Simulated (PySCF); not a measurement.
Isomers of C4H15PSi3, one GFN2-xTB conformer each. Single-point energies are computed at PBE0/pcSseg-1 (PySCF, gas phase, no added dispersion term), electronic only.

Question: Rank them by PBE0/pcSseg-1 energy, lowest first (kcal/mol).
A. `[CH3:1][C@@H:2]1[SiH2:3][CH2:4][SiH2:5][CH2:6][Si@H:7]1[PH2:8]` with C6–Si7–P8–H -155° and -62°, C1–C2–Si3–C4 179°, C2–Si3–C4–Si5 56°, Si3–C4–Si5–C6 -53°, C4–Si5–C6–Si7 52°
B. `[CH2:1]=[CH:2][CH2:3][SiH2:4][Si@@H:5]([PH2:6])[CH2:7][SiH3:8]` with C1–C2–C3–Si4 104°, C2–C3–Si4–Si5 -58°, C3–Si4–Si5–P6 46°, Si4–Si5–P6–H 144° and 52°, Si4–Si5–C7–Si8 68°
C. `[PH2:1][SiH2:2][SiH2:3][SiH2:4][CH:5]1[CH2:6][CH2:7][CH2:8]1` with H–P1–Si2–Si3 -42° and 51°, P1–Si2–Si3–Si4 71°, Si2–Si3–Si4–C5 148°, Si3–Si4–C5–C6 70°, Si4–C5–C6–C7 132°, C5–C6–C7–C8 -11°, C6–C7–C8–C5 11°, Si4–C5–C8–C7 -131°
D. `[SiH3:1][CH2:2][Si@H:3]([PH2:4])[SiH2:5][CH:6]1[CH2:7][CH2:8]1` with Si1–C2–Si3–P4 -173°, C2–Si3–P4–H -170° and -77°, C2–Si3–Si5–C6 159°, Si3–Si5–C6–C7 -150°
E. `[CH3:1][C@@H:2]1[SiH2:3][CH2:4][SiH2:5][CH2:6][Si@@H:7]1[PH2:8]` with C6–Si7–P8–H 80° and 173°, C1–C2–Si3–C4 -70°, C2–Si3–C4–Si5 -57°, Si3–C4–Si5–C6 55°, C4–Si5–C6–Si7 -52°
F. `[CH2:1]=[CH:2][CH2:3][Si@@H:4]([PH2:5])[CH:6]([SiH3:7])[SiH3:8]` with C1–C2–C3–Si4 -110°, C2–C3–Si4–P5 -51°, C3–Si4–P5–H -55° and -148°, C3–Si4–C6–Si7 56°

Answer: A (0.0), E (0.6), F (40.0), B (41.4), D (42.3), C (48.2).

As drawn, the highest has a four-membered ring and an Si–Si bond, which the lowest lacks. Neighbours under 2.5 kcal/mol apart (C[C@@H]1[SiH2]C[SiH2]C[Si@H]1P and C[C@@H]1[SiH2]C[SiH2]C[Si@@H]1P; C=CC[Si@@H](P)C([SiH3])[SiH3] and C=CC[SiH2][Si@@H](P)C[SiH3]; C=CC[SiH2][Si@@H](P)C[SiH3] and [SiH3]C[Si@H](P)[SiH2]C1CC1) can change places with a better method, another conformer or zero-point energy. C[C@@H]1[SiH2]C[SiH2]C[Si@H]1P and C[C@@H]1[SiH2]C[SiH2]C[Si@@H]1P are stereoisomers, 0.6 kcal/mol apart in the conformers taken. GFN2-xTB itself gives, in the same order: 0.0, 0.1, 18.0, 23.3, 18.5, 13.8. Both levels put the same isomer lowest; measured from each level's own lowest isomer, the values differ by up to 34.4 kcal/mol (P[SiH2][SiH2][SiH2]C1CCC1: 13.8 against 48.2).

Which frontier levels, dipoles and rotational constants go with these structures?

| SMILES | HOMO (eV, PBE0/pcSseg-1) | LUMO (eV) | dipole (D) | A, B, C (MHz) |
| --- | --- | --- | --- | --- |
| C[C@@H]1[SiH2]C[SiH2]C[Si@H]1P | -7.27 | 0.27 | 0.47 | 1326, 737.2, 503.6 |
| C[C@@H]1[SiH2]C[SiH2]C[Si@@H]1P | -7.21 | 0.28 | 0.46 | 1415, 717.6, 543.2 |
| C=CC[Si@@H](P)C([SiH3])[SiH3] | -7.18 | 0.04 | 0.75 | 992.9, 781.0, 510.4 |
| C=CC[SiH2][Si@@H](P)C[SiH3] | -6.83 | -0.42 | 0.94 | 1419, 553.6, 419.7 |
| [SiH3]C[Si@H](P)[SiH2]C1CC1 | -7.17 | -0.39 | 1.16 | 1258, 537.0, 397.3 |
| P[SiH2][SiH2][SiH2]C1CCC1 | -7.18 | -0.53 | 2.25 | 2700, 320.9, 308.5 |

Time and hardware: 6 timed runs behind this (PBE0/pcSseg-1 NMR shielding; inputs of 23 atoms) took 2.5 to 3.2 min of wall time each (median 2.9 min), on one thread of Intel Xeon at 2.5 GHz. The hosts were shared, so the times are rough.
